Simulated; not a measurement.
A set of 12 reactions (ligand exchange), with CCSD(T)/CBS values in kJ/mol:

| reaction | ΔE |
| --- | --- |
| `[CH3][Mo](=[NH])(=[NH])[F]` + NH₃ → `[NH]=[Mo](=[NH])([NH2])[F]` + CH₄ | -71.6 |
| `C[SiH](N)[GaH2]` + `O[SiH](S)Cl` → `S[SiH](Cl)[O][GaH2]` + `C[SiH2]N` | -88.3 |
| `C=C[SiH2]BN` + `F[SiH](F)S` → `C=C[SiH2]S[SiH](F)F` + `BN` | -92.5 |
| `CO[Si](C)(N)F` + HBr → `CO[Si](C)(N)Br` + H–F | 45.5 |
| `C[O][Zr]([OH])([Cl])[c]1ccccc1` + `CCNCC` → `CC[N](CC)[Zr]([OH])([Cl])[O]C` + `c1ccccc1` | -111.6 |
| `C[B]([AlH2])[GeH3]` + HCl → `C[B](Cl)[GeH3]` + `[AlH3]` | -123.6 |
| `[NH2][In]([Cl])[O][SiH3]` + `O[SiH3]` → `[SiH3][O][In]([Cl])[O][SiH3]` + NH₃ | -25.9 |
| `C[SiH](N)[GeH2][NH2]` + `N[SiH](O)Cl` → `[NH2][GeH2][O][SiH](N)Cl` + `C[SiH2]N` | -51.0 |
| `C=C(F)[SiH2][O][AlH2]` + HBr → `[AlH2][O][SiH2]Br` + `C=CF` | -86.9 |
| `[CH3][Al]([GaH2])[Br]` + HI → `[GaH2][I]` + `[CH3][AlH][Br]` | -116.0 |
| `[SiH3][CH2][AlH][Cl]` + `O[SiH](O)[SiH3]` → `O[SiH]([SiH3])O[SiH3]` + `[CH3][AlH][Cl]` | -91.4 |
| `BO[SiH2]B` + H₂S → `BO[SiH2]S` + BH₃ | -84.8 |

Isolated molecules relaxed with PBE0-D4/def2-TZVP; ΔE leaves out vibrations. CBS: MP2 limit from def2 TZ/QZ plus the TZ coupled-cluster correction, frozen cores. This one scheme is used for every species. Functionals use def2-TZVPP. B3LYP here is the variant with VWN-RPA as its local correlation; programs differ in this. Elements past krypton have def2 core potentials. For Br, Ga, Ge, I, In, Mo, Zr outer-core shells are correlated without core-valence functions, which leaves a few kJ/mol of doubt a bond. Scalar relativity is left out up to krypton. Each species was taken in one conformer, which may not be the lowest. Close contacts that the SMILES don't draw, and that count in the energies: H···Zr 2.60 Å in `CC[N](CC)[Zr]([OH])([Cl])[O]C`; Al···F 2.08 Å in `C=C(F)[SiH2][O][AlH2]`.

(1) Give the mean, mean absolute and largest difference (level minus CCSD(T)/CBS, kJ/mol) for: PBE-D4, r2SCAN-D4, B3LYP-D4, ωB97X-V, ωB97M-V, B2PLYP, PBE, B3LYP, HF/def2-TZVPP, MP2/def2-TZVPP, CCSD/def2-TZVPP, CCSD(T)/def2-TZVPP, HF/def2-QZVPP, SCS-MP2/def2-QZVPP. (Estimate.)

The largest T1 diagnostic in the set is 0.022, for `[CH3][Mo](=[NH])(=[NH])[F]` (customary mark 0.02).

CCSD(T)/CBS is a level of theory with its own doubt, and the functionals carry their triple-zeta basis error, so these figures describe this set and don't rank the functionals.

## Answers

(1) The calculation gave: 
```csv
level,mean,mean absolute,largest
PBE-D4,7.0,9.0,18.8
r2SCAN-D4,0.6,3.1,-10.9
B3LYP-D4,-0.6,3.2,-10.6
ωB97X-V,-0.1,2.6,7.0
ωB97M-V,-0.5,2.7,-6.9
B2PLYP,-1.4,5.0,12.2
PBE,8.8,10.9,20.0
B3LYP,2.3,6.9,18.4
HF/def2-TZVPP,-8.2,15.2,-27.0
MP2/def2-TZVPP,-5.5,6.1,-10.9
CCSD/def2-TZVPP,0.8,3.2,10.4
CCSD(T)/def2-TZVPP,0.8,2.9,6.8
HF/def2-QZVPP,-8.6,15.9,-27.8
SCS-MP2/def2-QZVPP,-5.4,6.1,-12.6
```

Wall-clock times of runs on species here (2 to 24 atoms): PBE-D4/def2-TZVPP single point (45 runs), 0.2 to 17 s each on 2 to 4 threads, plus one NVIDIA H100 GPU for 7 of the runs; CCSD(T)/def2-QZVPP single point (12 runs), 0.75 to 33 s each on 2 threads, plus one NVIDIA H100 GPU for 2 of the runs; wB97M-V/def2-TZVPP single point (45 runs), 0.55 to 50 s each on 2 to 4 threads, plus one NVIDIA H100 GPU for 7 of the runs; PBE0-D4/def2-TZVP vibrational analysis (32 runs), 1.2 s to 5.2 min each on 2 to 4 threads, plus one NVIDIA H100 GPU for 3 of the runs. They ran on various AMD EPYC, Arm Neoverse and Intel Xeon processors (where recorded). Some hosts and some GPUs were shared, so the times are rough. The program was a development build.
